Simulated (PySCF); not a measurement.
C2H4BrCl, SMILES C[C@H](Br)Cl. Heavy atoms are numbered as in [CH3:1][C@@H:2]([Cl:3])[Br:4]. Hydrogens are named by the atom that carries them.

Geometry: B3LYP-D3(BJ)/def2-SVP.

These are r2SCAN/def2-TZVP (PySCF) values and carry that method's errors.

ESP charges are fitted to the potential on shells at 1.4 to 2.0 van der Waals radii. Atomic charges (e), one atom of each kind:

```
atom      Löwdin  ESP fit    IAO  meta-Löwdin  Mulliken
--------  ------  -------  -----  -----------  --------
C1 (CH3)   -0.34    -0.38  -0.43        -0.34     -0.31
C2 (CH)    -0.71    -0.20  -0.11        -0.03      0.04
Cl3         0.30    -0.06    ___        -0.09     -0.12
Br4         0.22    -0.08    ___        -0.09     -0.12
H on C1     0.13     0.17    ___         0.14      0.13
H on C2     0.13     0.23   0.18         0.15      0.13
```

### Question
Complete the blanks. (An estimate is asked for; the answer gives what the named calculation found.)

### Answer

- Cl3, IAO: -0.08
- Br4, IAO: -0.06
- H on C1, IAO: 0.17

Computed Mayer and Wiberg (Löwdin basis) orders of the bonds:
```tsv
bond	Mayer	Wiberg
C1–C2	1.00	1.36
C2–Cl3	1.07	1.62
C2–Br4	1.04	1.51
```
